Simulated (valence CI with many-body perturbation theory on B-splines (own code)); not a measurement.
# Og⁴⁶⁺: one-electron terms

Calculated by relativistic CI+MBPT: four valence electrons over a frozen Dirac-Fock core [Xe] 4f14, radial functions for each j: 9 s, 9 p, 10 d, 8 f, 5 g, 3 h, 1 i, with the one-electron correlation potential Σ1 (screened to all orders), the two-electron term Σ2, the three-electron term Σ3, Breit, model QED; selected single and double excitations, second order for the rest (own B-spline code, finite nucleus).

The last digits are not significant, and no measured levels were compared; by estimate large intervals hold to a few tenths of a per cent, small ones and those within an open d or f shell to about a per cent. The list stops below the first excitations out of the core. Only levels of the ground parity were solved; by the run's estimate the other parity begins above the list, which can be wrong where configurations are misplaced. The start configuration was taken from a lighter ion of the sequence.

These are the spectroscopic orbitals of the CI (the correlating ones are not listed), shaped by the core and the other valence electrons. h is the expectation value of the core's Dirac-Fock operator, without the valence repulsion; Σ1 is computed up to l = 3 at one energy for each symmetry, that of its lowest orbital but kept below the first core excitation, so for empty shells it is not the orbital's own correlation shift; Breit and QED include the response of the core.

```csv
Orbital,h (hartree),Σ1 (cm⁻¹),Breit (cm⁻¹),QED (cm⁻¹),⟨r⟩ (bohr)
6s1/2,-59.731,-17351,13896,9010,0.6512
7s1/2,-39.969,-7113,7458,4910,0.9721
8s1/2,-28.689,-3814,4409,2972,1.356
6p1/2,-57.339,-18574,20781,2153,0.6615
7p1/2,-38.631,-7794,11439,1205,0.9883
8p1/2,-27.861,-4201,6687,738,1.379
6p3/2,-50.953,-11220,7488,2225,0.7500
7p3/2,-35.079,-5361,4348,1306,1.091
8p3/2,-25.67,-3070,3322,821,1.500
5d3/2,-74.671,-23335,15166,-1165,0.4650
6d3/2,-47.257,-11560,7205,-395,0.7666
7d3/2,-32.936,-5918,4137,-212,1.126
5d5/2,-72.53,-20464,9487,-305,0.4811
6d5/2,-46.188,-11493,4713,-16.8,0.7858
7d5/2,-32.32,-5930,2822,1.4,1.148
5f5/2,-63.595,-41329,4813,-1450,0.4873
6f5/2,-41.808,-12579,2604,-624,0.8112
5f7/2,-62.992,-34302,1974,-1006,0.4939
6f7/2,-41.487,-11903,1170,-416,0.8185
5g7/2,-54.355,,146,-851,0.4849
5g9/2,-54.23,,-1311,-710,0.4876
```

Among the shells of the start configuration 5d4, Σ1 is largest in size for 5d3/2, where it is 0.14 % of h.

Lowest root of each symmetry, sizes in configuration state functions:

```
J  Parity  Roots  Reference  Variational  Second order  Change by selected CI (cm⁻¹)  Change by second order (cm⁻¹)
0    even      4         34         7772         54804                         -5339                             -3
1    even      3         69        15684        166648                         -4123                             -8
2    even      6        117        25160        267507                         -5009                            -12
3    even      4        121        24445        296191                         -5158                            -15
4    even      5        129        24469        280931                         -5054                            -17
5    even      2        103        20584        253021                         -4325                            -19
6    even      2         84        17618        220322                         -4713                            -16
```

The calculation behind this took 3.3 min of wall time on one thread of AMD EPYC 7R43 (Zen 3). The host was shared, so the time is rough.
